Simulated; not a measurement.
A set of 12 reactions (ligand exchange), with CCSD(T)/CBS values in kJ/mol:

```
                                                                                       reaction      ΔE
                                                                 `NCBO` + CH₃OH → `COBCN` + H₂O     7.5
                                       `C=[CH][GeH3]` + `O[SiH2]F` → `F[SiH2][O][GeH3]` + `C=C`   -49.0
 `[AlH2][NH][SiH2][SiH3]` + `C[O][Al]([OH])[F]` → `C[O][Al]([F])[O][SiH3]` + `[AlH2][NH][SiH3]`  -109.9
                                                            `BN=C=N` + `OCO` → `BOCO` + `N=C=N`   -24.5
                                  `C=C=C([SiH3])[SiH3]` + `COCS` → `COCS[SiH3]` + `C=C=C[SiH3]`   -38.3
                                                   `O[SiH2]OBF` + H₂Se → `FB[SeH]` + `O[SiH2]O`    73.1
`C[SiH2][AlH][F]` + `[SH][Ti]([Cl])([Cl])[Cl]` → `C[SiH2][S][Ti]([Cl])([Cl])[Cl]` + `[F][AlH2]`   -87.1
                                   `O[SiH]([SiH3])S` + `COB(O)S` → `COB(S)O[SiH3]` + `O[SiH2]S`   -92.9
                                                    `OBC#CO` + `N[SiH3]` → `OBN[SiH3]` + `C#CO`   -58.5
                                        `OB(O)CI` + `O=C/C=C\O` → `O[B-]1(O)OC=CC=[O+]1` + `CI`   -86.7
                                            `BSC` + `C[O][AlH][NH2]` → `B[NH][AlH][O]C` + CH₃SH   -17.1
                                      `BC([SiH3])Br` + `CC(=N)Cl` → `C/C(Cl)=N\[SiH3]` + `BCBr`   -36.9
```

Isolated molecules relaxed with PBE0-D4/def2-TZVP; ΔE leaves out vibrations. CCSD(T)/CBS adds triple-zeta CCSD(T) − MP2 to the extrapolated MP2 energy (def2 sets, frozen cores). This one scheme is used for every species. Double bonds are as drawn, so ΔE can hold a change between cis and trans. Functionals use def2-TZVPP. B3LYP here is the variant with VWN-RPA as its local correlation; programs differ in this. Elements past krypton have def2 core potentials. For Br, Ge, I, Se, Ti outer-core shells are correlated without core-valence functions, which leaves a few kJ/mol of doubt a bond. Scalar relativity is left out up to krypton. Each species was taken in one conformer, which may not be the lowest. Close contacts that the SMILES don't draw, and that count in the energies: Br···B 2.32 Å in `BCBr`.

Q: Give the mean, mean absolute and largest difference (level minus CCSD(T)/CBS, kJ/mol) for: B3LYP-D4, ωB97X-V, B2PLYP, PBE, r2SCAN, PBE0, B3LYP, HF/def2-TZVPP, MP2/def2-TZVPP, HF/def2-QZVPP, SCS-MP2/def2-QZVPP, HF/CBS(def2), MP2/CBS(def2), CCSD/CBS(def2). (Estimate.)

A: The calculation gave: 
```json
{"level": "B3LYP-D4", "mean": "1.8", "mean absolute": "3.3", "largest": "6.8"}
{"level": "ωB97X-V", "mean": "1.0", "mean absolute": "3.2", "largest": "8.1"}
{"level": "B2PLYP", "mean": "0.7", "mean absolute": "4.2", "largest": "7.9"}
{"level": "PBE", "mean": "10.4", "mean absolute": "12.5", "largest": "28.2"}
{"level": "r2SCAN", "mean": "3.1", "mean absolute": "4.9", "largest": "11.3"}
{"level": "PBE0", "mean": "6.8", "mean absolute": "7.9", "largest": "22.6"}
{"level": "B3LYP", "mean": "3.9", "mean absolute": "6.0", "largest": "22.7"}
{"level": "HF/def2-TZVPP", "mean": "-4.7", "mean absolute": "11.8", "largest": "-32.7"}
{"level": "MP2/def2-TZVPP", "mean": "-2.3", "mean absolute": "3.9", "largest": "-13.5"}
{"level": "HF/def2-QZVPP", "mean": "-5.4", "mean absolute": "12.6", "largest": "-35.4"}
{"level": "SCS-MP2/def2-QZVPP", "mean": "-3.0", "mean absolute": "4.2", "largest": "-13.8"}
{"level": "HF/CBS(def2)", "mean": "-5.5", "mean absolute": "12.7", "largest": "-35.7"}
{"level": "MP2/CBS(def2)", "mean": "-2.4", "mean absolute": "4.4", "largest": "-18.2"}
{"level": "CCSD/CBS(def2)", "mean": "-0.3", "mean absolute": "2.0", "largest": "4.8"}
```

The largest T1 diagnostic in the set is 0.026, for `[SH][Ti]([Cl])([Cl])[Cl]` (customary mark 0.02).

CCSD(T)/CBS is a level of theory with its own doubt, and the functionals carry their triple-zeta basis error, so these figures describe this set and don't rank the functionals.

Wall times of runs on species here (3 to 13 atoms): PBE0-D4/def2-TZVPP single point (48 runs), 0.2 to 8.6 s each on 2 to 4 threads, plus one NVIDIA H100 GPU for 4 of the runs; B3LYP-D4/def2-TZVPP single point (48 runs), 0.25 to 13 s each on 2 to 4 threads, plus one NVIDIA H100 GPU for 4 of the runs; CCSD(T)/def2-TZVPP single point (48 runs), 0.3 s to 4.4 min each on 2 to 4 threads, plus one NVIDIA H100 GPU for 9 of the runs; MP2/def2-QZVPP single point (32 runs), 3.4 to 34 s each on 2 to 4 threads, plus one NVIDIA H100 GPU for 4 of the runs; PBE0-D4/def2-TZVP relaxation (48 runs), 0.8 to 85 s each on 2 to 4 threads, plus one NVIDIA H100 GPU for 5 of the runs; PBE0-D4/def2-TZVP vibrational analysis (35 runs), 0.8 s to 4 min each on 2 to 4 threads, plus one NVIDIA H100 GPU for one of the runs. They ran on various AMD EPYC, Arm Neoverse and Intel Xeon processors (where recorded). Some hosts and some GPUs were shared, and the program was a development build.
